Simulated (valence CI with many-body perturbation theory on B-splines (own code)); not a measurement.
## Mc¹⁰¹⁺: calculated level list

Method: valence CI with perturbative core correlation (CI+MBPT): four valence electrons over a frozen Dirac-Fock core [Ne], a basis of 11 s, 11 p, 10 d, 8 f, 5 g, 2 h functions for each j, with the one-electron correlation potential Σ1, the two-electron term Σ2, the three-electron term Σ3, Breit, model QED; selected CI, second order for the rest, scaled by the run's own slope (own B-spline code, finite nucleus).

The last digits are not significant, and no measured levels were compared; by estimate large intervals hold to a few tenths of a per cent, small ones and those within an open d or f shell to about a per cent. Among the levels kept, up to 1100 cm⁻¹ of a level comes from second order outside the variational space, and about a tenth of that is noise between levels of different J, which matters for small intervals. The start configuration was taken from a lighter ion of the sequence.

Levels 91 to 135 of 199, with energies above the lowest level, (3s^2 3p1/2^2) J=0. "Leading %" is the weight of the configuration and term that name the level; weights of strongly mixed levels are sums over their largest components and can fall short. In the jj column 3d3/2^4 stands for four electrons in 3d with j = 3/2.

```
No.  Configuration  Term  J  E (eV)  Leading %    Second component      g                    Leading jj
 91         3p3 3d   1P°  1    8763         20     19 % 3p3 3d 3P°  1.085    3p1/2^2 3p3/2 3d5/2 (68 %)
 92      3s 3p 3d2   3D°  1    8767         49  12 % 3s 3p 3d2 3P°  1.022   3s 3p1/2 3d3/2 3d5/2 (94 %)
 93      3s 3p 3d2   3P°  0    8773         50  27 % 3s 3p 3d2 5D°          3s 3p1/2 3d3/2 3d5/2 (99 %)
 94      3s 3p 3d2   3D°  3    8795         21  13 % 3s 3p 3d2 5D°  1.181   3s 3p1/2 3d3/2 3d5/2 (85 %)
 95      3s 3p 3d2   3P°  2    8796         23  16 % 3s 3p 3d2 5D°  1.299  3s 3p1/2 3d3/2 3d5/2 (100 %)
 96      3s 3p 3d2   3F°  4    8807         44  13 % 3s 3p 3d2 5D°  1.186   3s 3p1/2 3d3/2 3d5/2 (86 %)
 97      3s 3p 3d2   3D°  2    8829         22  13 % 3s 3p 3d2 3F°  1.148   3s 3p1/2 3d3/2 3d5/2 (86 %)
 98      3s 3p 3d2   1F°  3    8829         23  22 % 3s 3p 3d2 3G°  1.022   3s 3p1/2 3d3/2 3d5/2 (86 %)
 99      3s 3p 3d2   1P°  1    8850         15  12 % 3s 3p 3d2 3P°  1.106   3s 3p1/2 3d3/2 3d5/2 (77 %)
100        3s2 3d2    3F  4    9058         77     22 % 3s2 3d2 1G  1.162           3s^2 3d5/2^2 (99 %)
101        3s2 3d2    1D  2    9077         47     45 % 3s2 3d2 3P  1.170           3s^2 3d5/2^2 (99 %)
102        3p2 3d2    3F  3    9102         34     19 % 3p2 3d2 5G  1.049    3p1/2^2 3d3/2 3d5/2 (99 %)
103        3p2 3d2    3P  2    9121         23     19 % 3p2 3d2 3F  1.136    3p1/2^2 3d3/2 3d5/2 (99 %)
104        3s2 3d2    1S  0    9123         62     37 % 3s2 3d2 3P                  3s^2 3d5/2^2 (99 %)
105        3p2 3d2    1G  4    9126         27     21 % 3p2 3d2 3H  1.019    3p1/2^2 3d3/2 3d5/2 (99 %)
106        3p2 3d2    3P  1    9134         39     29 % 3p2 3d2 5D  1.472    3p1/2^2 3d3/2 3d5/2 (99 %)
107      3s 3p 3d2   5D°  4    9338         36  20 % 3s 3p 3d2 3F°  1.286      3s 3p1/2 3d5/2^2 (100 %)
108      3s 3p 3d2   3D°  2    9366         25  18 % 3s 3p 3d2 3P°  1.338      3s 3p1/2 3d5/2^2 (100 %)
109      3s 3p 3d2   3G°  5    9368         42  21 % 3s 3p 3d2 5G°  1.184      3s 3p1/2 3d5/2^2 (100 %)
110      3s 3p 3d2   3D°  3    9395         31  22 % 3s 3p 3d2 3F°  1.199      3s 3p1/2 3d5/2^2 (100 %)
111      3s 3p 3d2   3G°  4    9401         29  19 % 3s 3p 3d2 1G°  1.043      3s 3p1/2 3d5/2^2 (100 %)
112      3s 3p 3d2   3D°  3    9403         37  17 % 3s 3p 3d2 3F°  1.135       3s 3p1/2 3d5/2^2 (99 %)
113      3s 3p 3d2   3F°  2    9412         28  25 % 3s 3p 3d2 1D°  1.021       3s 3p1/2 3d5/2^2 (99 %)
114      3s 3p 3d2   3D°  1    9414         30  15 % 3s 3p 3d2 1P°  1.136       3s 3p1/2 3d5/2^2 (99 %)
115      3s 3p 3d2   3P°  0    9417         75  20 % 3s 3p 3d2 5D°             3s 3p1/2 3d5/2^2 (100 %)
116      3s 3p 3d2   3P°  1    9449         47  20 % 3s 3p 3d2 1P°  1.266       3s 3p1/2 3d5/2^2 (99 %)
117      3s2 3p 4s   3P°  0    9720        100                                    3s^2 3p1/2 4s (100 %)
118      3s2 3p 4s   3P°  1    9724         67  33 % 3s2 3p 4s 1P°  1.291         3s^2 3p1/2 4s (100 %)
119        3p2 3d2    3F  4    9752         35     13 % 3p2 3d2 5D  1.163        3p1/2^2 3d5/2^2 (99 %)
120        3p2 3d2    3P  2    9771         23     16 % 3p2 3d2 1D  1.171        3p1/2^2 3d5/2^2 (99 %)
121        3p2 3d2    3P  0    9817         62     20 % 3p2 3d2 1S               3p1/2^2 3d5/2^2 (99 %)
122      3s2 3p 4p    3D  1    9858         74   22 % 3s2 3p 4p 1P  0.624      3s^2 3p1/2 4p1/2 (100 %)
123      3s2 3p 4p    3P  0    9898         67   33 % 3s2 3p 4p 1S             3s^2 3p1/2 4p1/2 (100 %)
124      3s 3p2 4s    5P  1   10054         38   33 % 3s 3p2 4s 3S  1.969         3s 3p1/2^2 4s (100 %)
125      3s 3p2 4s    3P  0   10086         67   33 % 3s 3p2 4s 1S                3s 3p1/2^2 4s (100 %)
126      3s 3p2 4p   3P°  0   10196         55  38 % 3s 3p2 4p 5D°             3s 3p1/2^2 4p1/2 (100 %)
127      3s 3p2 4p   3P°  1   10196         33  19 % 3s 3p2 4p 5D°  1.303      3s 3p1/2^2 4p1/2 (100 %)
128         3s 3p3   3P°  2   10852         50     21 % 3s 3p3 5S°  1.452            3s 3p3/2^3 (100 %)
129         3s 3p3   1P°  1   10915         34     27 % 3s 3p3 3D°  1.142             3s 3p3/2^3 (99 %)
130            3p4    1D  2   11194         26   14 % 3s 3p2 3d 5P  1.251       3s 3p3/2^2 3d3/2 (60 %)
131            3p4    3P  1   11208         50   22 % 3s 3p2 3d 5P  1.674          3p1/2 3p3/2^3 (50 %)
132      3s 3p2 3d    3F  3   11229         25   24 % 3s 3p2 3d 5D  1.235      3s 3p3/2^2 3d3/2 (100 %)
133            3p4    3P  1   11230         31   22 % 3s 3p2 3d 5P  1.508       3s 3p3/2^2 3d3/2 (68 %)
134      3s 3p2 3d    3F  4   11236         43   22 % 3s 3p2 3d 5F  1.180      3s 3p3/2^2 3d3/2 (100 %)
135            3p4    1D  2   11239         22   18 % 3s 3p2 3d 5D  1.183       3s 3p3/2^2 3d3/2 (66 %)
```

Run time: the calculation behind this took 3.9 min (wall time) on one thread of Arm Neoverse N1. The host was shared, so the time is rough.
